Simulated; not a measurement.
`[CH3][Al]([SiH3])[CH2]O` → `C[SiH2][AlH][CH2]O`  (isomerisation)

Calculated with an electronic-structure code (gas phase, PBE0-D4/def2-TZVP geometries, no zero-point term in ΔE). CCSD(T)/CBS adds triple-zeta CCSD(T) − MP2 to the extrapolated MP2 energy (def2 sets, frozen cores). Functionals use def2-TZVPP. Each species was taken in one conformer, which may not be the lowest.

```
                  species  PBE0 energy (Eh)
`[CH3][Al]([SiH3])[CH2]O`        -688.41669
     `C[SiH2][AlH][CH2]O`        -688.41289
```

Q: Work out ΔE.

A: ΔE = (-688.41289) − (-688.41669) = 0.00380 Eh = +10.0 kJ/mol. CCSD(T)/CBS gives +9.2 kJ/mol.

Largest T1 diagnostic among the species: 0.011.

In def2-TZVPP, CCSD(T) changes the Hartree–Fock value by +3.6 kJ/mol (the triples alone add +0.4 kJ/mol) and MP2 changes it by +3.2 kJ/mol.

Wall times of runs on species here: CCSD(T)/def2-TZVPP single point (2 runs), 13 to 15 min each. They ran on 4 threads of Arm Neoverse V1 or Arm Neoverse V2. Shared hosts; development build.
